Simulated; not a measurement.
All-electron atom: the polonium ion Po12+ in [Xe] 4f14 5d3 7p1 (not the ground configuration).

Method: scalar-relativistic Kohn-Sham, BLYP, spin-polarised, spherical densities, finite nucleus; open shells are filled with parallel spins first (spin-orbit coupling, left out, can overturn this in heavy ions); Fermi nuclear charge, rms radius 5.5628 fm; computed with a radial shooting solver on a logarithmic mesh with Libxc functionals.

Energy parts (eV):
part                       energy
total                  -602419.00
kinetic                 685417.26
electron-nucleus      -1490890.94
Hartree                 213812.31
exchange-correlation    -10757.63

Orbitals (lengths in bohr, moments of r in powers of bohr; <r^-3> diverges for s and p1/2; r(max) is where P^2 peaks):
orbital  occ.  eigenvalue (eV)   <1/r>    r(max)      <r>  <r^-3>
1s up       1        -93451.54   105.2  0.009481  0.01554       -
1s down     1        -93451.51   105.2  0.009481  0.01554       -
2s up       1        -17058.95   24.73   0.05526  0.06539       -
2s down     1        -17058.41   24.73   0.05526  0.06539       -
2p up       3        -14592.44   21.54   0.04622  0.05967   32580
2p down     3        -14591.98   21.54   0.04622  0.05967   32580
3s up       1        -4312.938   9.163    0.1558   0.1687       -
3s down     1        -4312.703   9.163    0.1558   0.1687       -
3p up       3        -3610.334   8.244    0.1564   0.1710    7632
3p down     3        -3610.074   8.244    0.1564   0.1710    7632
3d up       5        -2914.373   7.722    0.1275   0.1550   912.5
3d down     5        -2913.961   7.722    0.1275   0.1550   912.4
4s up       1        -1175.650   3.964    0.3493   0.3697       -
4s down     1        -1175.108   3.963    0.3493   0.3697       -
4p up       3        -945.0028   3.553    0.3693   0.3947    1910
4p down     3        -944.4820   3.553    0.3693   0.3946    1909
4d up       5        -684.4449   3.203    0.3742   0.4129   203.8
4d down     5        -683.8311   3.204    0.3742   0.4127   203.8
4f up       7        -398.1938   2.835    0.3333   0.4243   42.78
4f down     7        -397.4555   2.839    0.3332   0.4234   42.89
5s up       1        -387.6808   1.752    0.7435   0.7844       -
5s down     1        -384.5494   1.760    0.7412   0.7820       -
5p up       3        -317.5089   1.547    0.8188   0.8686   431.3
5p down     3        -313.9126   1.553    0.8162   0.8671   435.8
5d up       3        -234.7181   1.314    0.9284   0.9983   39.90
5d down     0        -231.0247   1.311    0.9264    1.003   39.81
7p up       1         -95.8955  0.5055     2.769    2.666   63.55

The highest occupied level is 7p up at -95.896 eV. The configuration is held as typed, so some empty levels lie below it. The density falls to 0.001 e/bohr^3 at r = 3.77 bohr. The spin density at the nucleus is -37.52 e/bohr^3 (1s -1.34, 2s -6.24, 3s 0.39, 4s 6.38, 5s -36.71). The electron density at the nucleus is 3.489e+06 e/bohr^3 (large components only). Summed over all electrons, <r^2> = 24.54 bohr^2, which gives a Langevin (diamagnetic) susceptibility term of -19.4 x 10^-6 cm^3/mol.

The run behind this needed 0.36 s (wall time) on one thread (processor not recorded).
